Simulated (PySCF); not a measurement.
An unknown is described by computed data only.

Formula: C4H14InN.

* 13C NMR: chemical shifts (computed TMS as zero) by class: 51.6 (1 C), 32.1 (3 C) ppm [GIAO KT2/pcSseg-1 (def2-TZVP on In)]
* Triplet: lowest triplet excitation (Tamm–Dancoff): 5.77 eV [TDA CAM-B3LYP/def2-SVPD]
* UV, first state: lowest singlet excitation: 6.16 eV (201 nm, f = 0.013) [TDDFT CAM-B3LYP/def2-SVPD]
* Rotational structure: rotational constants A, B, C: 4.158, 0.775, 0.773 GHz [PBE0-D3(BJ)/def2-SVP]
* Polarisability: 102.7 au [CAM-B3LYP/def2-SVPD]
* NMR, other nuclei: isotropic shieldings of nuclei other than C and H, by class: 181 (1 N) ppm [GIAO KT2/pcSseg-1 (def2-TZVP on In)]
* 1H NMR: chemical shifts (computed TMS as zero) by class: 5.15 (3 H), 1.54 (2 H), 1.31 (9 H) ppm [GIAO KT2/pcSseg-1 (def2-TZVP on In)]
* Dipole: 4.99 D [CAM-B3LYP/def2-SVPD]

Gas-phase values; electronic properties from PySCF, density fitting. Levels stand in brackets. Geometry: PBE0-D3(BJ)/def2-SVP; no solvent, vibrations or thermal averaging. Atoms past krypton carry effective core potentials; spin–orbit coupling is left out. Each NMR value is the plain mean over a class of atoms that symmetry, rotation or inversion makes alike.

Question: Give a SMILES that accounts for the data.

Answer: 4 carbons fall into 2 classes; from least to most shielded: carbon bonded to 3 C and N (51.6 ppm), carbon bonded to C and 3 H (32.1 ppm, 3 C, up to 6.6 ppm apart in this geometry). Hydrogen classes from least to most shielded: 3 H on an indium bonded to N and 3 H (5.15 ppm), 2 H on a nitrogen bonded to C, In and 2 H (1.54 ppm), 9 H on 3 like atoms (carbon bonded to C and 3 H) (1.31 ppm, a mean of values up to 1.3 ppm apart in this geometry). The other shieldings belong to: 181 ppm, nitrogen bonded to C, In and 2 H. By its constants the optimised geometry is a nearly prolate symmetric top. Structure: `[H][In]([H])([H])<-[NH2]C(C)(C)C` (In(NH2tBu)H3). Computed isomers that give other values at the same levels: `C[NH2]->[In]([CH3])([CH3])[CH3]` (13C chemical shifts (computed TMS as zero) by class: 30.3 (1 C), -10.5 (3 C) ppm). The assignments are read from this structure; whether some other isomer fits the data as well wasn't checked. NMR values of atoms bound to In lack the spin–orbit term that these neighbours bring.

Wall time of the runs with 20 atoms in the input: KT2/pcSseg-1 In:def2-TZVP NMR shielding (2 runs), 41 to 54 s each; TDDFT CAM-B3LYP/def2-SVPD, 92 s; PBE0-D3(BJ)/def2-SVP geometry optimisation, 1.8 min. They ran on one thread of Arm Neoverse V1 or Arm Neoverse V2. The times give a sense of scale, and aren't a controlled comparison. The hosts were shared with other jobs, which can slow a run.
